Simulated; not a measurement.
Reactions of C$_{2}$H$_{9}$NSSi (`C[SiH](N)CS`).

Computed with an electronic-structure code on PBE0-D4/def2-TZVP structures; ΔE is electronic, products minus reactants. CCSD(T)/CBS adds triple-zeta CCSD(T) − MP2 to the extrapolated MP2 energy (def2 sets, frozen cores). This one scheme is used for every species. For Ge outer-core shells are correlated without core-valence functions, which leaves a few kJ/mol of doubt a bond. Scalar relativity is left out up to krypton. One conformer a species, not always the lowest.

(1) Order these by ΔE at CCSD(T)/CBS, lowest first. (An estimate is asked.)
A. `C[SiH](N)CS` + H₂O → `C[SiH](N)O` + CH₃SH
B. `C[SiH](N)CS` + `FBN[SiH3]` → `C[SiH](N)BF` + `[SiH3]NCS`
C. `C[SiH](N)CS` + `N[SiH3]` → `C[SiH](N)[SiH2]N` + CH₃SH
D. `C[SiH](N)CS` + `C[SiH](F)CN` → `C[SiH](N)CN` + `C[SiH](F)CS`
E. `C[SiH](N)CS` + `C[CH2][Zn][F]` → `C[SiH](F)CS` + `C[CH2][Zn][NH2]`
F. `C[SiH](N)CS` + `O[SiH3]` → `C[SiH](N)O[SiH3]` + CH₃SH
G. `C[SiH](N)CS` + `[NH2][GeH3]` → `SC[NH][GeH3]` + `C[SiH2]N`

Largest T1 diagnostic: 0.015, for `C[CH2][Zn][F]`.

Results:

(1) F (-126.9 kJ/mol), A (-102.2 kJ/mol), E (-17.6 kJ/mol), D (+1.4 kJ/mol), C (+17.0 kJ/mol), G (+71.1 kJ/mol), B (+248.7 kJ/mol).

Wall times of runs on species here: PBE0-D4/def2-TZVP vibrational analysis (10 runs), 0.8 s to 2.7 min each. They ran on 2 to 4 threads of various Arm Neoverse and Intel Xeon processors (where recorded). Some shared hosts; development build.
